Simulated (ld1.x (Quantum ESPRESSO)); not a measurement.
# actinium (Ac) TM: all-electron and pseudo phase curves

actinium, norm-conserving Troullier–Martins (Kleinman–Bylander form), made with ld1.x (Quantum ESPRESSO) 7.5 (LDA (PZ), scalar-relativistic). Core [Xe] 4f14 5d10, reference 6s2 6p6 6d1 7s2 7p0. Waves: 6s (bound): rc 1.90 bohr; 6p (bound): rc 2.35 bohr; 5f channel at 0.1 Ry: rc 3.55 bohr; 6d (bound): rc 3.85 bohr. Local part: the d channel. Core correction: none.

Occupied shells without a wave of their own: 7s. They enter only through the test configuration that unscreens the potential.

The phase is arctan(r·u′/u) with u = r·R(r), unwrapped; energies in Ry, scanned from -5 to 5 Ry. A pole is an energy at which the radial function vanishes at the test radius. The pseudo phase is shifted by a multiple of π to meet the all-electron one at the reference energy, and phase errors are pseudo minus all-electron; the curves can meet again beyond the range given. Levels narrower than the energy grid can be missing from the lists of poles.

**Question.** For each channel, where are the poles, and over which energies does the pseudopotential scatter like the atom?

**Answer.**

```json
{"channel": "s", "radius (bohr)": "4.18", "reference energy (Ry)": "-3.00", "poles, all-electron": "-2.99, 0.53, 4.32", "poles, pseudo": "-2.99, 0.10, 1.80", "unbroken range about the reference energy with phases within 0.05 rad": "below -0.8", "phase error 1 Ry above the reference energy (rad)": "-0.000"}
{"channel": "p", "radius (bohr)": "4.18", "reference energy (Ry)": "-1.49", "poles, all-electron": "-1.46, 1.44", "poles, pseudo": "-1.46, 1.32, 4.56", "unbroken range about the reference energy with phases within 0.05 rad": "below 0.0", "phase error 1 Ry above the reference energy (rad)": "-0.004"}
{"channel": "d", "radius (bohr)": "4.18", "reference energy (Ry)": "-0.17", "poles, all-electron": "0.15, 2.96", "poles, pseudo": "0.15, 2.78", "unbroken range about the reference energy with phases within 0.05 rad": "below 1.0", "phase error 1 Ry above the reference energy (rad)": "-0.015"}
{"channel": "f", "radius (bohr)": "4.18", "reference energy (Ry)": "0.10", "poles, all-electron": "0.06, 2.00", "poles, pseudo": "0.05, 1.35, 4.40", "unbroken range about the reference energy with phases within 0.05 rad": "0.0 to 0.3", "phase error 1 Ry above the reference energy (rad)": "-0.464"}
```

The potential misses its own reference levels by up to 0.9 eV.

Phases in the d channel:

```tsv
E (Ry)	all-electron	pseudo
-5.00	1.462	1.462
-4.74	1.459	1.459
-4.48	1.456	1.456
-4.22	1.452	1.452
-3.96	1.448	1.448
-3.70	1.443	1.443
-3.44	1.438	1.438
-3.18	1.433	1.433
-2.92	1.426	1.426
-2.66	1.419	1.419
-2.40	1.410	1.410
-2.14	1.399	1.399
-1.88	1.386	1.386
-1.62	1.369	1.369
-1.36	1.346	1.345
-1.10	1.312	1.311
-0.84	1.253	1.253
-0.58	1.121	1.120
-0.32	0.454	0.452
-0.06	-1.314	-1.314
0.20	-1.600	-1.601
0.46	-1.720	-1.723
0.72	-1.833	-1.843
0.98	-2.024	-2.057
1.24	-2.594	-2.770
1.50	-3.884	-4.039
1.76	-4.365	-4.421
2.02	-4.526	-4.558
2.28	-4.606	-4.630
2.54	-4.656	-4.678
2.80	-4.693	-4.715
3.06	-4.724	-4.748
3.32	-4.752	-4.782
3.58	-4.782	-4.823
3.84	-4.816	-4.881
4.10	-4.862	-4.986
4.36	-4.935	-5.276
4.62	-5.089	-6.596
4.88	-5.621	-7.447
```

Run time: the run behind this took 3 s of wall time on one thread (processor not recorded).
